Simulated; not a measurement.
# Molecular dynamics of C2H10OSSi

Input file:

```yaml
crystal:
  periodic: [false, false, false]
  atoms:
    - { symbol: Si, position_ang: [-0.7647, -0.3821, 0.2697] }
    - { symbol: C, position_ang: [0.7963, 1.0818, 0.6721] }
    - { symbol: O, position_ang: [0.0841, -1.3056, -0.7765] }
    - { symbol: C, position_ang: [0.5336, -1.0834, -2.0759] }
    - { symbol: H, position_ang: [-1.681, 0.3757, -0.5746] }
    - { symbol: H, position_ang: [-0.661, -1.4547, 1.243] }
    - { symbol: H, position_ang: [-0.3548, 1.1696, 1.4551] }
    - { symbol: S, position_ang: [-1.979, 0.8219, 2.1316] }
    - { symbol: H, position_ang: [0.8281, 1.4605, -0.3439] }
    - { symbol: H, position_ang: [1.1103, 1.9262, 1.2966] }
    - { symbol: H, position_ang: [1.5544, 0.3233, 0.8231] }
    - { symbol: H, position_ang: [-0.259, -0.6649, -2.7007] }
    - { symbol: H, position_ang: [0.858, -2.0359, -2.4955] }
    - { symbol: H, position_ang: [1.3792, -0.3899, -2.0702] }
    - { symbol: H, position_ang: [-1.4448, 0.1573, 3.1462] }
magnetization:
  spin_polarized: true
basis:
  gaussian: { orbitals: STO-3G }
hamiltonian:
  xc: r2scanh
  dispersion: d4
md:
  timestep: 0.5
  n_steps: 84
  ensemble: nve
  temperature: 600.0
  initial_velocities: maxwell_boltzmann
  seed: 722436
```

Command:

```bash
$ dft run input.yaml --threads 1 --pin off --max-ram 2048MiB --backend cpu --events-out ev --progress --plain --runs-dir out
```

It starts from a rough guess of a transition structure, not a stationary point.

Output, in part (step lines, the closing report, with atoms numbered from 0):

```
md step     0: t =     0.00 fs  T =   600.0 K  F+E_penalty+E_count = -22724.68011406 eV  E_kin = 1.008228 eV  conserved = -22723.67188607 eV  (26 SCF iters)
md step     1: t =     0.50 fs  T =   644.9 K  F+E_penalty+E_count = -22724.75548205 eV  E_kin = 1.083653 eV  conserved = -22723.67182944 eV  (29 SCF iters)
md step     2: t =     1.00 fs  T =   674.4 K  F+E_penalty+E_count = -22724.80430932 eV  E_kin = 1.133283 eV  conserved = -22723.67102634 eV  (29 SCF iters)
md step     3: t =     1.50 fs  T =   695.7 K  F+E_penalty+E_count = -22724.83878772 eV  E_kin = 1.169015 eV  conserved = -22723.66977302 eV  (31 SCF iters)
[... lines left out ...]
Total energy: -22727.08943675 eV, -835.2051318262 hartree
Atom 0 at    -0.301271    -0.588961     0.103345 Å, force     0.371893     2.843894     7.234650 eV/Å
Atom 1 at     0.931661     0.894519     0.517616 Å, force    -0.658360     1.087723    -0.768362 eV/Å
Atom 2 at     0.173595    -1.725421    -0.952933 Å, force     1.314817    -0.926277    -2.639119 eV/Å
Atom 3 at     0.326886    -0.842135    -2.144844 Å, force     1.999288    -2.304830     0.162057 eV/Å
Atom 4 at    -1.409626     0.012963    -0.482075 Å, force    -1.428623     0.798428    -0.357085 eV/Å
Atom 5 at    -0.624525    -1.094629     1.516412 Å, force     0.294140    -0.121323    -2.158445 eV/Å
Atom 6 at    -3.463573     1.044871     2.770401 Å, force    -4.166068    -0.347303     1.297089 eV/Å
Atom 7 at    -2.277169     1.152140     2.394351 Å, force     3.391808     1.876548    -2.691169 eV/Å
Atom 8 at     0.664731     1.680550    -0.270150 Å, force     1.475924    -1.170057     0.848935 eV/Å
Atom 9 at     0.808269     1.480426     1.453016 Å, force    -1.236643    -0.958811    -0.081080 eV/Å
Atom 10 at     2.018027     0.684336     0.639119 Å, force    -0.571702    -0.216694    -1.409725 eV/Å
Atom 11 at    -0.560928    -0.290766    -2.382672 Å, force    -1.111768     0.713036    -0.478202 eV/Å
Atom 12 at     0.591748    -1.523315    -2.955080 Å, force    -0.216369    -0.170283    -0.690411 eV/Å
Atom 13 at     1.191684    -0.158911    -2.066296 Å, force    -0.133310     0.287283     0.215252 eV/Å
Atom 14 at    -1.885334     0.311939     3.297115 Å, force     0.674972    -1.391334     1.515614 eV/Å
Dipole moment:    -0.126085     0.036227     0.048491 e Å
```

The steps, from the saved trajectory:

```json
{"time (fs)": "0", "T (K)": "600", "potential energy less start (eV)": "0.000", "conserved less start (meV/atom)": "0.00"}
{"time (fs)": "1", "T (K)": "674", "potential energy less start (eV)": "-0.124", "conserved less start (meV/atom)": "0.06"}
{"time (fs)": "2", "T (K)": "720", "potential energy less start (eV)": "-0.198", "conserved less start (meV/atom)": "0.23"}
{"time (fs)": "3", "T (K)": "821", "potential energy less start (eV)": "-0.367", "conserved less start (meV/atom)": "0.26"}
{"time (fs)": "4", "T (K)": "995", "potential energy less start (eV)": "-0.665", "conserved less start (meV/atom)": "-0.10"}
{"time (fs)": "5", "T (K)": "1085", "potential energy less start (eV)": "-0.825", "conserved less start (meV/atom)": "-0.66"}
{"time (fs)": "6", "T (K)": "939", "potential energy less start (eV)": "-0.569", "conserved less start (meV/atom)": "0.04"}
{"time (fs)": "7", "T (K)": "958", "potential energy less start (eV)": "-0.591", "conserved less start (meV/atom)": "0.70"}
{"time (fs)": "8", "T (K)": "1377", "potential energy less start (eV)": "-1.317", "conserved less start (meV/atom)": "-0.71"}
{"time (fs)": "9", "T (K)": "1616", "potential energy less start (eV)": "-1.718", "conserved less start (meV/atom)": "-0.70"}
{"time (fs)": "10", "T (K)": "1551", "potential energy less start (eV)": "-1.599", "conserved less start (meV/atom)": "-0.10"}
{"time (fs)": "11", "T (K)": "1430", "potential energy less start (eV)": "-1.392", "conserved less start (meV/atom)": "0.16"}
{"time (fs)": "12", "T (K)": "1391", "potential energy less start (eV)": "-1.327", "conserved less start (meV/atom)": "0.17"}
{"time (fs)": "13", "T (K)": "1450", "potential energy less start (eV)": "-1.427", "conserved less start (meV/atom)": "0.14"}
{"time (fs)": "14", "T (K)": "1596", "potential energy less start (eV)": "-1.672", "conserved less start (meV/atom)": "0.13"}
{"time (fs)": "15", "T (K)": "1816", "potential energy less start (eV)": "-2.043", "conserved less start (meV/atom)": "0.00"}
{"time (fs)": "16", "T (K)": "2035", "potential energy less start (eV)": "-2.416", "conserved less start (meV/atom)": "-0.34"}
{"time (fs)": "17", "T (K)": "2098", "potential energy less start (eV)": "-2.523", "conserved less start (meV/atom)": "-0.38"}
{"time (fs)": "18", "T (K)": "2029", "potential energy less start (eV)": "-2.395", "conserved less start (meV/atom)": "0.36"}
{"time (fs)": "19", "T (K)": "2105", "potential energy less start (eV)": "-2.528", "conserved less start (meV/atom)": "0.04"}
{"time (fs)": "20", "T (K)": "2207", "potential energy less start (eV)": "-2.709", "conserved less start (meV/atom)": "-0.58"}
{"time (fs)": "21", "T (K)": "2068", "potential energy less start (eV)": "-2.471", "conserved less start (meV/atom)": "-0.27"}
{"time (fs)": "22", "T (K)": "1802", "potential energy less start (eV)": "-2.018", "conserved less start (meV/atom)": "0.13"}
{"time (fs)": "23", "T (K)": "1607", "potential energy less start (eV)": "-1.689", "conserved less start (meV/atom)": "0.24"}
{"time (fs)": "24", "T (K)": "1550", "potential energy less start (eV)": "-1.594", "conserved less start (meV/atom)": "0.19"}
{"time (fs)": "25", "T (K)": "1612", "potential energy less start (eV)": "-1.698", "conserved less start (meV/atom)": "0.16"}
{"time (fs)": "26", "T (K)": "1772", "potential energy less start (eV)": "-1.967", "conserved less start (meV/atom)": "0.16"}
{"time (fs)": "27", "T (K)": "2024", "potential energy less start (eV)": "-2.392", "conserved less start (meV/atom)": "0.05"}
{"time (fs)": "28", "T (K)": "2296", "potential energy less start (eV)": "-2.855", "conserved less start (meV/atom)": "-0.33"}
{"time (fs)": "29", "T (K)": "2407", "potential energy less start (eV)": "-3.045", "conserved less start (meV/atom)": "-0.59"}
{"time (fs)": "30", "T (K)": "2273", "potential energy less start (eV)": "-2.811", "conserved less start (meV/atom)": "0.08"}
{"time (fs)": "31", "T (K)": "2202", "potential energy less start (eV)": "-2.684", "conserved less start (meV/atom)": "0.48"}
{"time (fs)": "32", "T (K)": "2339", "potential energy less start (eV)": "-2.928", "conserved less start (meV/atom)": "-0.41"}
{"time (fs)": "33", "T (K)": "2333", "potential energy less start (eV)": "-2.921", "conserved less start (meV/atom)": "-0.56"}
{"time (fs)": "34", "T (K)": "2076", "potential energy less start (eV)": "-2.481", "conserved less start (meV/atom)": "-0.11"}
{"time (fs)": "35", "T (K)": "1769", "potential energy less start (eV)": "-1.960", "conserved less start (meV/atom)": "0.25"}
{"time (fs)": "36", "T (K)": "1601", "potential energy less start (eV)": "-1.677", "conserved less start (meV/atom)": "0.32"}
{"time (fs)": "37", "T (K)": "1613", "potential energy less start (eV)": "-1.700", "conserved less start (meV/atom)": "0.17"}
{"time (fs)": "38", "T (K)": "1733", "potential energy less start (eV)": "-1.904", "conserved less start (meV/atom)": "0.03"}
{"time (fs)": "39", "T (K)": "1890", "potential energy less start (eV)": "-2.167", "conserved less start (meV/atom)": "-0.01"}
{"time (fs)": "40", "T (K)": "2049", "potential energy less start (eV)": "-2.438", "conserved less start (meV/atom)": "-0.17"}
{"time (fs)": "41", "T (K)": "2128", "potential energy less start (eV)": "-2.574", "conserved less start (meV/atom)": "-0.44"}
{"time (fs)": "42", "T (K)": "2033", "potential energy less start (eV)": "-2.409", "conserved less start (meV/atom)": "-0.04"}
```

All steps were run. The conserved energy stayed within 0.9 meV per atom of its start (net change -0.038 meV per atom), so the integration is sound. The kinetic energy rose, since the run started high on the potential surface and went downhill. It ends in pieces (C2H8OSi + H2S), so much of that is their flight and rotation, not heat. A run of 0.042 ps of so small a system gives no equilibrium averages. The orbitals were unrestricted but ended closed-shell. Limits of this set-up: minimal basis.

The planned step would form Si1–S8, C2–H7 and break Si1–C2, H7–S8. These pairs go: Si1–S8 2.53 → 3.49 Å, C2–H7 1.39 → 4.94 Å, Si1–C2 2.18 → 1.97 Å, H7–S8 1.79 → 1.25 Å. In the last frame they stand as before the step (other bonds may differ from the relaxed reactants and products). It ends as C2H8OSi + H2S. Pairs count as bonded within 1.25 times the sum of covalent radii (0.12 Å more for H–H).

Last frame:

```xyz
15
Properties=species:S:1:pos:R:3
Si -0.301 -0.589 0.103
C 0.932 0.894 0.518
O 0.174 -1.725 -0.953
C 0.327 -0.842 -2.145
H -1.410 0.013 -0.482
H -0.625 -1.095 1.516
H -3.464 1.045 2.770
S -2.277 1.152 2.394
H 0.665 1.681 -0.270
H 0.808 1.480 1.453
H 2.018 0.684 0.639
H -0.561 -0.291 -2.383
H 0.592 -1.523 -2.955
H 1.192 -0.159 -2.066
H -1.885 0.312 3.297
```

Run time: 21 min on 1 thread of Arm Neoverse N1 (shared host), peak memory 0.24 GiB.
